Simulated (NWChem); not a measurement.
|  | SMILES | formula | geometry optimised at |
|---|---|---|---|
| A | N[Te]N | N2H4Te | PBE0/def2-SVP |
| B | [NH2][PbH] | PbNH3, singlet | PBE0/def2-SVP |
| C | [NH2][Be][NH2] | BeN2H4 | PBE0/def2-SVP |
| D | [Mg]([NH2])[NH2] | MgN2H4 | PBE0/def2-SVP |

Rank by vertical ionisation energy (ΔSCF), lowest first, as NWChem gives it at B3LYP/def2-SVP; def2 core potentials past Kr. Flexible species stand in one conformer each, which need not be the lowest.

D (8.06 eV), A (8.26 eV), B (8.89 eV), C (9.13 eV)
